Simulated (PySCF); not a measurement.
Ligands exchanged one at a time, Ga OCH3-H. All species are isolated molecules in the gas phase. One relaxed conformer stands for each flexible species; it need not be the lowest. Strings in code marks are SMILES.

Level of theory: PBE-D3(BJ)/def2-TZVP // B3LYP-D3(BJ)/def2-SVP (PySCF 2.14.0). All candidates: neutral, multiplicity 1. Excitations are Tamm–Dancoff values on a coarser integration grid. The basis has no diffuse functions, so Rydberg states are missing or too high.

```
Quantity               Value
-------------------  -------
T1 excitation (TDA)  4.35 eV
HOMO–LUMO gap        4.51 eV
S1 excitation (TDA)  4.62 eV
```

Problem. Identify which member has these values.
A) `C[O][Ga]([O]C)[O]C`
B) `C[O][GaH2]`
C) `C[O][GaH][O]C` (C–O–Ga–O torsion 0°, O–Ga–O–C torsion -180°)

Solution. A, `C[O][Ga]([O]C)[O]C`. The others give `C[O][GaH][O]C` (C–O–Ga–O torsion 0°, O–Ga–O–C torsion -180°): 4.55 eV, 4.76 eV, 5.20 eV; `C[O][GaH2]`: 4.09 eV, 4.41 eV, 4.61 eV
